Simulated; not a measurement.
All-electron atom: Fe2+ in [Ar] 3d5.5 4p0.5 (fractional occupations, a model configuration). Method: Dirac Kohn-Sham, BLYP, spin-unpolarised, spherical densities, finite nucleus; open shells are shared between the two j in proportion to 2j + 1; Fermi nuclear charge, rms radius 3.7377 fm; computed with a radial shooting solver on a logarithmic mesh with Libxc functionals.

Spin-orbit splittings of the eigenvalues, e(l+1/2) - e(l-1/2), with zeta = 2 splitting/(2l+1) and mean radii in bohr:

| shell | occ. | splitting (eV) | zeta (eV) | <r> j=l-1/2 | <r> j=l+1/2 |
|---|---|---|---|---|---|
| 2p | 6 | 12.49 | 8.330 | 0.2334 | 0.2365 |
| 3p | 6 | 1.564 | 1.043 | 0.8461 | 0.8552 |
| 3d | 5.5 | 0.1666 | 0.06663 | 1.041 | 1.045 |
| 4p | 0.5 | 0.1319 | 0.08791 | 2.889 | 2.912 |

The run behind this took 0.15 s of wall time on one thread of Arm Neoverse N1. The host was shared with other jobs.
